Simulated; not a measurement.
The numbers below are computed, except where a source is named.
Th, 90 electrons, occupied as [Rn] 6d2 7s2. Code: a radial shooting solver on a logarithmic mesh with Libxc functionals. Model: scalar-relativistic Kohn-Sham, LDA (Slater exchange, VWN5 correlation), spin-polarised, spherical densities, point nucleus; open shells are filled with parallel spins first (spin-orbit coupling, left out, can overturn this in heavy ions); hard spherical wall at 15 bohr.

Radial electron density D(r) = 4 pi r^2 rho(r):

r (bohr),D(r) (e/bohr),spin D(r)
0.002038,47.89,6.79e-07
0.002391,57.11,-3.17e-07
0.002806,67.34,-0.00000226
0.003319,78.93,-0.00000602
0.003895,90.39,-0.0000123
0.004571,101.7,-0.0000227
0.005365,112.1,-0.0000397
0.006346,121.0,-0.0000681
0.007447,126.7,-0.000110
0.008739,129.1,-0.000172
0.01026,127.9,-0.000259
0.01213,123.5,-0.000381
0.01424,118.0,-0.000520
0.01671,114.1,-0.000655
0.01961,114.6,-0.000721
0.02301,121.9,-0.000586
0.02722,136.9,0.0000189
0.03194,154.9,0.00140
0.03748,170.0,0.00400
0.04398,175.7,0.00824
0.05203,168.2,0.0146
0.06106,152.9,0.0217
0.07165,140.4,0.0282
0.08408,141.0,0.0312
0.09946,155.1,0.0275
0.1167,167.4,0.0171
0.137,161.9,0.00453
0.1607,136.7,-0.000846
0.1901,108.7,0.0105
0.2231,101.5,0.0352
0.2619,112.3,0.0562
0.3073,119.4,0.0526
0.3635,104.6,0.0218
0.4266,75.73,-0.00113
0.5006,51.33,0.0213
0.5875,40.17,0.0898
0.6894,36.28,0.150
0.8155,30.67,0.136
0.957,22.55,0.0501
1.123,15.36,-0.0153
1.318,11.09,0.0431
1.559,8.655,0.265
1.83,6.693,0.542
2.147,4.720,0.753
2.519,3.113,0.812
2.98,2.037,0.716
3.498,1.425,0.535
4.104,0.9806,0.338
4.817,0.6062,0.177
5.698,0.3037,0.0710
6.686,0.1262,0.0229
7.846,0.04087,0.00545
9.208,0.01001,0.000906
10.89,0.001613,0.0000852
12.78,0.0001733,0.00000481

D(r) has 4 maxima, at r = 0.00895, 0.0436, 0.121, 0.302 bohr, and minima at 0.0180, 0.0770, 0.216 bohr, inside which lie 1.85, 10.84, 30.09 electrons.

Run time: the calculation behind this took 0.35 s (wall time) on one thread (processor not recorded).
